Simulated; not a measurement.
H3O4V, SMILES `[O]=[V]([OH])([OH])[OH]`. Charge 0, multiplicity 1.

```
atom   x (Å)   y (Å)   z (Å)
  O1   1.489  -0.150  -0.483
  V2   0.016  -0.002  -0.005
  O3  -0.313   1.693   0.361
  O4  -0.231  -0.978   1.444
  O5  -1.072  -0.552  -1.280
  H6   0.364   2.366   0.257
  H7   0.482  -1.497   1.823
  H8  -0.734  -0.881  -2.117
```

List the harmonic frequencies (cm⁻¹, unscaled) at PBE0-D4/def2-TZVP. (Best estimate.)

The calculation gave: 238, 238, 255, 255, 262, 305, 382, 382, 653, 653, 676, 742, 818, 818, 1143, 3893, 3893, 3900.

Is this a minimum?

Yes, all 18 modes are real.

Give the ideal-gas thermochemistry at 298.15 K and 1 bar (rigid rotor, harmonic oscillator; point group C3v, symmetry number 3).

Zero-point energy 116.7 kJ/mol; H(298) − E = 137.5 kJ/mol; entropy 327.2 J/(mol·K), of which translation 168.4, rotation 100.7, vibration 58.1; G(298) − E = 40.0 kJ/mol.

Wall times of runs on this molecule (8 atoms): PBE0-D4/def2-TZVP relaxation, 22 s; PBE0-D4/def2-TZVP vibrational analysis, 99 s. They ran on 4 threads of Arm Neoverse V2. The hosts were shared, and the program was a development build.
